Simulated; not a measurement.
Program: an electronic-structure code.

Input file:

```yaml
accuracy: low
crystal:
  lattice:
    - [0.0, 5.43, 5.43]
    - [5.43, 0.0, 5.43]
    - [5.43, 5.43, 0.0]
  atoms:
    - { symbol: Si, position: [-0.03973533, -0.03359937, 0.0398933] }
    - { symbol: Si, position: [0.06446738, 0.15699615, 0.14400171] }
    - { symbol: Si, position: [0.00652865, 0.01068017, 0.50662896] }
    - { symbol: Si, position: [0.14158113, 0.16322106, 0.62659474] }
    - { symbol: Si, position: [-0.00388654, 0.53014445, -0.02652018] }
    - { symbol: Si, position: [0.11699243, 0.62020002, 0.13883346] }
    - { symbol: Si, position: [-0.02725031, 0.53638597, 0.49847139] }
    - { symbol: Si, position: [0.12407606, 0.64869019, 0.59820583] }
    - { symbol: Si, position: [0.42858183, 0.04112534, -0.02072644] }
    - { symbol: Si, position: [0.56688236, 0.10977577, 0.17174655] }
    - { symbol: Si, position: [0.51207728, 0.00051867, 0.5104994] }
    - { symbol: Si, position: [0.61244931, 0.1698885, 0.58463029] }
    - { symbol: Si, position: [0.46432791, 0.48915003, 0.06291512] }
    - { symbol: Si, position: [0.58786953, 0.6794263, 0.12818752] }
    - { symbol: Si, position: [0.49154296, 0.54952609, 0.5017749] }
    - { symbol: Si, position: [0.59938663, 0.64663608, 0.71064544] }
    - { symbol: Ge, position: [0.72226513, 0.27472205, 0.76010521] }
basis:
  ecutwfc: 420.0
kpoints:
  mp_grid: { grid: [2, 2, 2] }
hamiltonian:
  xc: pbe
  pseudopotentials: { kind: paw, paw: { folder: soft_1 } }
scf:
  occupations: { method: fermi_dirac, width: 0.02 }
  lower_state_search: "off"
  max_iter: 64
md:
  timestep: 2
  n_steps: 25
  ensemble: nvt_langevin
  temperature: 1680.0
  initial_velocities: maxwell_boltzmann
  seed: 330555
  friction: 0.5
  temperature_schedule: [{ n_steps: 500, end_temperature: 100.0 }]
```

Run as:

```bash
$ dft run input.yaml --threads 1 --pin off --max-ram 3072MiB --backend cpu --events-out ev --progress --plain --runs-dir out
```

What does the program answer?

The input was rejected before any iteration.

```
Error: invalid value for `md.temperature_schedule`: takes 500 steps (the sum of its n_steps), more than the run's md.n_steps: 25 — raise that, or shorten the schedule
```

Run time: the PBE dynamics run behind this (17 atoms in its input) lasted 0.06 s of wall time on one thread of Arm Neoverse V1, with a peak memory of 0.085 GiB. The host was shared with other jobs. The program was a development build.
